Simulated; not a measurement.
Reactions of Ge3H14Si3 (`[SiH3][SiH2][GeH2][GeH2][SiH2][GeH3]`).

Calculated with an electronic-structure code (gas phase, PBE0-D4/def2-TZVP geometries, no zero-point term in ΔE). CBS: MP2 limit from def2 TZ/QZ plus the TZ coupled-cluster correction, frozen cores. This one scheme is used for every species. DFT in def2-TZVPP. Elements past krypton have def2 core potentials. For Ge, In, Sn outer-core shells are correlated without core-valence functions, which leaves a few kJ/mol of doubt a bond. Scalar relativity is left out up to krypton. One conformer a species, not always the lowest.

```
                                                                                                                                                         reaction  ωB97M-V (eV)  CCSD(T)/CBS(def2) (eV)
                                                                    `[SiH3][SiH2][GeH2][GeH2][SiH2][GeH3]` + H–F → `[F][GeH2][SiH2][SiH3]` + `[GeH3][SiH2][GeH3]`         -0.08                    0.08
                                            `[SiH3][SiH2][GeH2][GeH2][SiH2][GeH3]` + `[SiH3][SiH2]Cl` → `[SiH3][SiH2][GeH2][GeH2][SiH2][SiH3]` + `Cl[SiH2][GeH3]`          0.00                    0.01
`[SiH3][SiH2][GeH2][GeH2][SiH2][GeH3]` + `[SiH3][GeH2][SiH2][GeH2][SiH2][GeH3]` → `[GeH3][SiH2][GeH2][SiH2][GeH2][GeH3]` + `[SiH3][SiH2][GeH2][GeH2][SiH2][SiH3]`          0.01                    0.01
                                           `[SiH3][SiH2][GeH2][GeH2][SiH2][GeH3]` + `O[SiH2][GeH3]` → `[OH][GeH2][SiH2][SiH3]` + `[GeH3][SiH2][GeH2][SiH2][GeH3]`          0.84                    0.84
                                               `[SiH3][SiH2][GeH2][GeH2][SiH2][GeH3]` + trisilane → `[SiH3][SiH2][SiH2][SiH3]` + `[SiH3][GeH2][GeH2][SiH2][GeH3]`          0.02                    0.02
                                                                `[SiH3][SiH2][GeH2][GeH2][SiH2][GeH3]` + `C#CC` → `C#CC[SiH3]` + `[SiH3][GeH2][GeH2][SiH2][GeH3]`          0.12                    0.17
                                                                `[SiH3][SiH2][GeH2][GeH2][SiH2][GeH3]` + GeH₄ → `[GeH3][SiH2][GeH2][GeH3]` + `[SiH3][SiH2][GeH3]`          0.11                    0.12
                                           `[SiH3][SiH2][GeH2][GeH2][SiH2][GeH3]` + `[NH2][SnH2][OH]` → `[SiH3][GeH2][GeH2][SiH2][GeH3]` + `[OH][SnH2][NH][SiH3]`         -0.59                   -0.56
                                          `[SiH3][SiH2][GeH2][GeH2][SiH2][GeH3]` + `C=C[SiH2][SiH3]` → `C=C[SiH2][GeH3]` + `[SiH3][SiH2][GeH2][GeH2][SiH2][SiH3]`         -0.01                   -0.01
                                     `[SiH3][SiH2][GeH2][GeH2][SiH2][GeH3]` + `[CH3][In]([OH])[F]` → `[CH3][In]([F])[O][SiH3]` + `[SiH3][GeH2][GeH2][SiH2][GeH3]`         -1.01                   -0.99
```

Largest T1 diagnostic: 0.016, for `[CH3][In]([OH])[F]`.

Wall-clock times of runs on species here (2 to 20 atoms): PBE0-D4/def2-TZVPP single point (26 runs), 0.15 to 9.5 s each on 2 to 6 threads, plus one NVIDIA H100 GPU for 7 of the runs; wB97M-V/def2-TZVPP single point (26 runs), 0.55 to 29 s each on 2 to 6 threads, plus one NVIDIA H100 GPU for 7 of the runs; PBE0-D4/def2-TZVP relaxation (26 runs), 0.76 s to 1.8 min each on 2 to 6 threads, plus one NVIDIA H100 GPU for 8 of the runs; PBE0-D4/def2-TZVP vibrational analysis (17 runs), 1.2 s to 5.2 min each on 2 to 4 threads, plus one NVIDIA H100 GPU for 2 of the runs. They ran on various AMD EPYC, Arm Neoverse and Intel Xeon processors (where recorded). Some hosts and some GPUs were shared, and the program was a development build.
